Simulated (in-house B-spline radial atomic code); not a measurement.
Cm is squeezed into an impenetrable sphere of radius R (the orbitals vanish at R). Computed with a B-spline radial code for spherical atoms: Dirac-Hartree-Fock, average of configuration, Fermi nucleus of rms radius 5.81532 fm.

Energies in eV above the free atom in [Rn] 5f7 6d1 7s2:

| R (bohr) | highest level (eV) | [Rn] 5f7 6d1 7s2 | [Rn] 5f7 6d1 7s1 7f1 | [Xe] 4f14 5d10 5f7 6s2 6p5 6d1 6f1 7s2 |
| --- | --- | --- | --- | --- |
| 8.68 | -4.47 | 0.2849 | 18.49 | 34.95 |
| 6.87 | -3.65 | 1.572 | 28.65 | 38.98 |
| 5.07 | -0.711 | 9.056 | 55.73 | 53.14 |
| 4.3 | 4.75 | 21.01 | 83.88 | 71.56 |
| 3.63 | 15.9 | 48.74 | 133.7 | 109.4 |
| 2.95 | 45.2 | 134.8 | 256 | 214.8 |
| 2.62 | 75.4 | 238.5 | 385.4 | 334.4 |
| 2.04 | 199 | 761.2 | 974.4 | 905.5 |
| 1.89 | 261 | 1072 | 1308 | 1235 |
| 1.4 | 716 | 3912 | 4240 | 4158 |

Does [Rn] 5f7 6d1 7s1 7f1 fall below [Rn] 5f7 6d1 7s2 under compression?

No, it stays above over the whole range.

Does [Xe] 4f14 5d10 5f7 6s2 6p5 6d1 6f1 7s2 fall below [Rn] 5f7 6d1 7s2 under compression?

No, it stays above over the whole range.

The highest level is first positive in the row R = 4.3 bohr, pushed up by confinement above the zero of the free ion's potential. Each configuration is held fixed and needn't be the lowest in the sphere.

Time and hardware: 31 timed runs behind this took 0.79 to 2.5 s of wall time each (median 1 s), on one thread (processor not recorded).
